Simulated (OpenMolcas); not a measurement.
## V3+: moving the ligands

V3+ with 6 ligands (hydrogen cyanide (N-bound)) in octahedral coordination (Oh) at 2.02 Å. Ligand basis ANO-RCC-VDZP.

```
Program             : OpenMolcas 26.06
Method              : SS-CASPT2, IPEA 0.25 Eh, imaginary shift 0.1 Eh (closed shells correlated: 3s 3p and the ligand valence shells)
Basis               : ANO-RCC-VDZP [5s4p2d1f]
Scalar Hamiltonian  : DKH2, point nucleus
Active space        : 2 electrons in 5 orbitals (3d)
State averaging     : 2S+1 = 3 even, 10 roots; 2S+1 = 1 even, 15 roots
Spin-orbit coupling : RASSI with atomic mean-field integrals over the reference wave functions
```

Runs around this geometry, states (labels of O, the rotations of Oh). Energies in cm-1 above the lowest state or level, χT in cm3 K/mol; under a threefold ground state the first gap can be a small split of the lowest multiplet, not the spin-orbit step; 10Dq and B are least-squares fits to the states below 45000 cm-1, weighted by degeneracy, with a free offset, and given where the rms deviation is under 5 % of |10Dq| (or 100 cm-1) and under 700 cm-1.

```
R (Å)  Ground state  First state of that spin   10Dq  B (rms of fit)  First gap with spin-orbit (degeneracies)  χT at 300 K  First state of another spin
 1.88           3T1                 3T2 30730  32566       715 (171)                                  2 (2, 3)        0.927                     1T2 8180
 2.02           3T1                 3T2 20250  22037       764 (276)                                  4 (2, 3)        0.907                     1T2 9810
  2.1           3T1                 3T2 16020  17613       767 (131)                                  5 (2, 3)        0.899                    1T2 10370
```

Taking |10Dq| as R^-n, n = -ln(17613 / 32566) / ln(2.1 / 1.88) = 5.6 between the shortest and longest distance. The point-charge formula for a cubic d site gives n = 5.

Roots that are degenerate in the reference are averaged as groups; the widest CASPT2 spread within a group is 1100 cm-1 (the 3-fold group of multiplicity 1 near 40400 cm-1 above the lowest state of its run, R = 1.88). Shifts and gaps below about the spread of the groups concerned are not significant. Over all roots computed the reference weight is 0.57 to 0.58 in R = 1.88, 0.57 to 0.58 in R = 2.02, 0.57 to 0.58 in R = 2.1; a low but even weight reflects the number of correlated electrons. An orbital triplet at a regular site is open to Jahn-Teller coupling, which can distort the site and quench the lowest spin-orbit gaps and is left out. Ligand-to-metal charge-transfer states are missing. With no ligand orbital active B as a rule stays too high, so bands that hang on it stand too high and its fall with covalency is understated. With one d shell and no ligand orbital active, 10Dq can be off by a tenth or more. No π* orbital is active, which lowers the field, and the bond length is a model value, so 10Dq can be off either way by tens of per cent, and charge-transfer states below the high d-d states are missing. The least metal-like active orbital is 84 % on the metal (Löwdin) and no ligand orbital is active, so the numbers are rough (holds for R = 1.88). No measured value stands beside these numbers; the geometry was imposed, not optimised, and the real ion may take another.

Run times: 3 timed runs behind this (inputs of 19 atoms) needed 5.5 to 9 min of wall time each, on one thread of various Arm Neoverse and Intel Xeon processors. Launch command: `OMP_NUM_THREADS=1 MOLCAS_MEM=2457 MOLCAS_PROJECT=a pymolcas a.inp > a.log`. The hosts were shared with other jobs, which can slow a run.
